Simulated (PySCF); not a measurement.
C3H5FO2, SMILES C[C@H](F)C(=O)O. Atoms are numbered in the order given.

```xyz
11

C     -1.3927    -0.5534     1.0844
C     -0.6195     0.4242     0.2293
F     -1.2553     0.6235    -0.9655
C      0.8100    -0.0443     0.0169
O      1.5241    -0.3755     0.9262
O      1.1875    -0.0306    -1.2577
H     -1.5001    -1.5135     0.5586
H     -0.8575    -0.7246     2.0276
H     -2.3936    -0.1556     1.2997
H     -0.5422     1.4006     0.7434
H      2.1108    -0.3289    -1.2706
```
Charge 0, spin multiplicity 1.

Geometry optimised at PBE0-D3(BJ)/def2-SVP. Other conformers were not sampled.

Two levels are set side by side: PBE/pcSseg-1 (PySCF) and PBE0/pcSseg-1 (PySCF). GIAO shifts against CFCl3 (¹⁹F), H2O (¹⁷O), TMS (¹H), TMS (¹³C) at the same level; non-relativistic, no solvent, atoms listed together averaged. Differences are taken from unrounded values.

| quantity | PBE0 |
|---|---|
| δ(¹³C) of C1 (ppm) | 22.1 |
| δ(¹³C) of C2 (ppm) | 88.9 |
| δ(¹⁹F) of F3 (ppm) | -224.7 |
| δ(¹³C) of C4 (ppm) | 178.8 |
| δ(¹⁷O) of O5 (ppm) | 416.0 |
| δ(¹⁷O) of O6 (ppm) | 214.4 |
| δ(¹H) of H10 (ppm) | 5.14 |
| δ(¹H) of H11 (ppm) | 6.29 |

**Question.** What does PBE give, and how far is it from PBE0? (An estimate is asked for; the answer gives what the named calculation found.)

**Answer.** 
```
quantity               PBE  PBE minus PBE0
------------------  ------  --------------
δ(¹³C) of C1 (ppm)    23.1             0.9
δ(¹³C) of C2 (ppm)    92.2             3.3
δ(¹⁹F) of F3 (ppm)  -242.9           -18.1
δ(¹³C) of C4 (ppm)   175.4            -3.5
δ(¹⁷O) of O5 (ppm)   413.6            -2.4
δ(¹⁷O) of O6 (ppm)   227.3            12.9
δ(¹H) of H10 (ppm)    5.35            0.20
δ(¹H) of H11 (ppm)    6.11           -0.19
```

Rough cost on one machine, each run with all the roots and properties that it gave: PBE0 against PBE within a factor of 2.
